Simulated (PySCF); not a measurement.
A PySCF script (with the pyscf-properties extension) for the NMR shieldings of `InChI=1S/C6H13NSeSi/c1-3-8-9(7-2)6-4-5-6/h3,6-7,9H,1,4-5H2,2H3/t9-/m0/s1`, on a GFN2-xTB geometry:

```python
import basis_set_exchange as bse
import numpy as np
from pyscf import gto, dft
from pyscf.prop import nmr

atoms = """
C     4.053657   -0.855857    0.602078
C     2.893010   -0.519901    0.067914
Se    1.254386   -1.397504    0.463214
Si   -0.128552    0.180955   -0.475829
N     0.022502    1.577048    0.506708
C    -0.616929    2.840431    0.228536
C    -1.892760   -0.467871   -0.449569
C    -2.175016   -1.840752   -0.992694
C    -2.273361   -1.591799    0.472424
H     4.962285   -0.341100    0.335812
H     4.137605   -1.656428    1.318082
H     2.798703    0.280085   -0.653748
H     0.324424    0.346245   -1.874136
H     0.847306    1.682155    1.079160
H    -1.520066    2.656233   -0.346710
H    -0.890057    3.338549    1.160151
H     0.027017    3.510360   -0.349749
H    -2.661268    0.273312   -0.628233
H    -1.338649   -2.424274   -1.349614
H    -3.083372   -1.993834   -1.556270
H    -3.249713   -1.569978    0.933249
H    -1.501563   -2.006689    1.107591
"""
names = dict.fromkeys(["C", "Se", "Si", "N", "H"], "pcSseg-1")
basis = {el: gto.basis.parse(bse.get_basis(n, elements=[el], fmt="nwchem")) for el, n in names.items()}
mol = gto.M(atom=atoms, basis=basis, charge=0, verbose=0)
mf = dft.RKS(mol, xc="PBE0")
mf.grids.level = 2
mf.grids.alignment = dft.numint.BLKSIZE   # the property module wants whole blocks of grid points
mf.conv_tol = 1e-9
mf.kernel()

calc = nmr.RKS(mf)   # GIAO
C = mf.mo_coeff
Co = C[:, mf.mo_occ > 0]
resp = mf.gen_response(singlet=True, hermi=2)
def vind(x):   # induced exchange potential for any number of trial vectors
    d = np.einsum("pi,xij,qj->xpq", C, 2 * x.reshape(-1, C.shape[1], Co.shape[1]), Co, optimize=True)
    return np.einsum("xpq,pi,qj->xij", resp(d - d.transpose(0, 2, 1)), C, Co, optimize=True).ravel()
mo1, _ = nmr.rhf.solve_mo1(calc, with_cphf=vind)
sigma = calc.kernel(mo1)
for i, s in enumerate(sigma):   # ppm
    print("%2d %-2s %9.2f" % (i, mol.atom_pure_symbol(i), np.trace(s) / 3))
```

Problem. What are the results?

Solution. 
```
 0 C      60.71
 1 C      48.14
 2 Se   1786.67
 3 Si    343.75
 4 N     235.67
 5 C     155.92
 6 C     188.90
 7 C     185.07
 8 C     181.34
 9 H      25.80
10 H      25.93
11 H      25.30
12 H      25.72
13 H      31.32
14 H      29.10
15 H      28.69
16 H      28.75
17 H      31.60
18 H      31.41
19 H      31.15
20 H      31.04
21 H      31.51
```

These numbers come from an equivalent density-fitted implementation of the same equations, which agrees with the script to about 0.01 ppm for H and up to a few tenths of a ppm for heavy atoms, so last digits may differ.

Relativistic effects, spin–orbit coupling among them, are left out; they matter for Se and for the light atoms bonded to it.

Size and cost of the density-fitted run: 249 basis functions, 110 s wall time on 1 thread of an Arm Neoverse N1, shared host; peak memory 1.2 GiB.
